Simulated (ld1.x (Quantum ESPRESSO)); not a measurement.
## PBE RRKJ dataset for strontium, scalar-relativistic all-electron reference.

| Property | Result |
| --- | --- |
| Element | strontium (Sr) |
| Generator | ld1.x (Quantum ESPRESSO) 7.5 |
| Type | norm-conserving RRKJ (Kleinman–Bylander form) |
| Functional | PBE |
| Relativity | scalar-relativistic |
| Frozen core | [Kr] |
| Valence charge | 2 |
| Reference configuration | 4d0 5s2 5p0 |
| Partial waves | 5s (bound): rc 3.55 bohr; 4d (bound, empty): rc 3.05 bohr; 5p (bound, empty): rc 3.50 bohr |
| Local potential | the p channel |
| Core correction | a·sin(br)/r model core, default radius (core density twice the valence density) |
| rho0 | 0.001 |

(1) Does the generator finish with these settings?

## Answers

(1) No. ld1.x (Quantum ESPRESSO) 7.5 stopped with "compute_chi: n is too large": the Bessel-function wave could not be built (negative determinant in compute_phi), and the routine for χ then failed on it.

Run time: the run behind this lasted 0.13 s of wall time on one thread (processor not recorded).
